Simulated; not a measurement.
Ionisation ladder of actinium, from Ac I to Ac XXII. Each ion is in the ground configuration listed by NIST, and IE = E(next ion) - E(this ion). Method: Dirac Kohn-Sham, BLYP, spin-unpolarised, spherical densities, finite nucleus; open shells fill j = l - 1/2 first; Fermi nuclear charge, rms radius 5.6697 fm; computed with a radial shooting solver on a logarithmic mesh with Libxc functionals.

species        configuration  E (hartree)  IE, Delta-SCF (eV)  -e(HOMO) (eV)   HOMO  <r> HOMO (bohr)  IE, NIST (eV)       kind  error (eV)
Ac I            [Rn] 6d1 7s2  -25774.7031               5.162          2.228  6d3/2             3.49          5.380       exp.      -0.219
Ac II               [Rn] 7s2  -25774.5135              11.858          9.127  7s1/2             3.95          11.75  semi-emp.      +0.108
Ac III              [Rn] 7s1  -25774.0777              17.594         14.662  7s1/2             3.71          17.44  semi-emp.      +0.158
Ac IV                   [Rn]  -25773.4311              44.569         39.118  6p3/2             1.99             45  semi-emp.      -0.231
Ac V                [Hg] 6p5  -25771.7932              55.784         50.100  6p3/2             1.93             55     theory      +0.784
Ac VI               [Hg] 6p4  -25769.7432              67.432         61.540  6p3/2             1.88             67     theory      +0.432
Ac VII              [Hg] 6p3  -25767.2651              79.470         73.389  6p3/2             1.84             79     theory      +0.470
Ac VIII             [Hg] 6p2  -25764.3446              101.43         94.624  6p1/2             1.64             99     theory        +2.5
Ac IX               [Hg] 6p1  -25760.6170              115.29         108.30  6p1/2             1.61            114     theory        +1.4
Ac X                    [Hg]  -25756.3803              148.13         140.47  6s1/2             1.47            144     theory        +4.2
Ac XI     [Xe] 4f14 5d10 6s1  -25750.9365              163.69         155.85  6s1/2             1.45            161     theory        +2.6
Ac XII        [Xe] 4f14 5d10  -25744.9209              233.33         221.72  5d5/2            0.939            233     theory        +0.3
Ac XIII        [Xe] 4f14 5d9  -25736.3462              256.90         245.03  5d5/2            0.925            255     theory        +1.9
Ac XIV         [Xe] 4f14 5d8  -25726.9052              280.98         268.86  5d5/2            0.913            279     theory        +2.0
Ac XV          [Xe] 4f14 5d7  -25716.5795              305.53         293.18  5d5/2            0.900            305     theory        +0.5
Ac XVI         [Xe] 4f14 5d6  -25705.3515              330.55         317.97  5d5/2            0.889            330     theory        +0.6
Ac XVII        [Xe] 4f14 5d5  -25693.2039              356.02         343.21  5d5/2            0.877            355     theory        +1.0
Ac XVIII       [Xe] 4f14 5d4  -25680.1205              390.30         377.02  5d3/2            0.848            390     theory        +0.3
Ac XIX         [Xe] 4f14 5d3  -25665.7773              417.14         403.65  5d3/2            0.838            416     theory        +1.1
Ac XX          [Xe] 4f14 5d2  -25650.4477              444.40         430.70  5d3/2            0.828            444     theory        +0.4
Ac XXI         [Xe] 4f14 5d1  -25634.1164              472.05         458.16  5d3/2            0.819            470     theory        +2.0
Ac XXII            [Xe] 4f14  -25616.7690              591.96         577.00  5p3/2            0.759            610     theory       -18.0

Reference values: NIST Atomic Spectra Database (exp. = measured, semi-emp. = semi-empirical, theory = theoretical value adopted there). Errors are taken from the NIST values before rounding. The ionisation energy per charge of the ion left behind rises most, in proportion, at Ac IV ([Rn]), from 5.865 to 11.142 eV. Against the entries that are not theoretical the mean signed error is -0.7 % and the largest -4.1 %. Spin polarisation and multiplet splitting are left out, so open shells lie too high by an amount that depends on their filling.

Beside tabulated values, note that spin-unpolarised runs miss the spin-polarisation part of the exchange energy of open shells.

Run times: 23 timed runs behind this needed 0.16 to 0.21 s of wall time each (median 0.18 s), on one thread (processor not recorded).
